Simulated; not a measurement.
`OC(Cl)I` + HCl → `ClC(Cl)I` + H₂O at 600 K and 1 bar (substitution at a C–O bond).

Gas-phase electronic energies from the program, PBE0-D4/def2-TZVP geometries. CBS: MP2 limit from def2 TZ/QZ plus the TZ coupled-cluster correction, frozen cores. This one scheme is used for every species. def2 core potentials past Kr. For I outer-core shells are correlated without core-valence functions, which leaves a few kJ/mol of doubt a bond. Each species was taken in one conformer, which may not be the lowest.

| species | CCSD(T)/CBS energy (Eh) | H − E (kJ/mol) | S (J/(mol·K)) |
| --- | --- | --- | --- |
| `OC(Cl)I` | -871.63413 | 127.8 | 376.8 |
| HCl | -460.38127 | 35.4 | 207.2 |
| `ClC(Cl)I` | -1255.63150 | 88.7 | 379.3 |
| H₂O | -76.37941 | 76.8 | 212.8 |

H − E and S are ideal-gas, rigid-rotor, harmonic terms from PBE0-D4/def2-TZVP, for one conformer and one mirror image of each species. 1 Eh = 2625.50 kJ/mol, R = 8.31446 J/(mol·K).

By hand: ΔE, ΔH, ΔS and ΔG.

ΔE = (-1255.63150) + (-76.37941) − (-871.63413) − (-460.38127) = 0.00449 Eh = 11.8 kJ/mol. Δ(H − E) = 88.7 + 76.8 − 127.8 − 35.4 = 2.3, so ΔH = 14.1 kJ/mol. ΔS = 379.3 + 212.8 − 376.8 − 207.2 = 8.1 J/(mol·K). ΔG = 14.1 − 600 × (8.1)/1000 = 9.2 kJ/mol.

By hand: the equilibrium constant, and the temperature at which ΔG would vanish if ΔH and ΔS stayed fixed.

log₁₀ K = −ΔG/(RT ln 10) = -0.8. ΔG = 0 at ΔH/ΔS = 1741 K, though so small a ΔS makes that figure unsure.

TΔS isn't small against ΔH here. A doubt of 5 kJ/mol in ΔE shifts log₁₀ K by 0.4 here. Other conformers and mirror images would add mixing entropy, several J/(mol·K) or more a flexible species. These are equilibria of isolated gas molecules and say nothing of rates. Largest T1 diagnostic: 0.010 (customary marks: 0.02 for closed shells, 0.045 for open ones).

Wall-clock times of runs on species here (2 to 6 atoms): PBE0-D4/def2-TZVP relaxation (4 runs), 0.65 to 36 s each; PBE0-D4/def2-TZVP vibrational analysis (4 runs), 0.8 s to 2 min each. They ran on 2 threads of Arm Neoverse V1 (where recorded). Some hosts were shared, and the program was a development build.
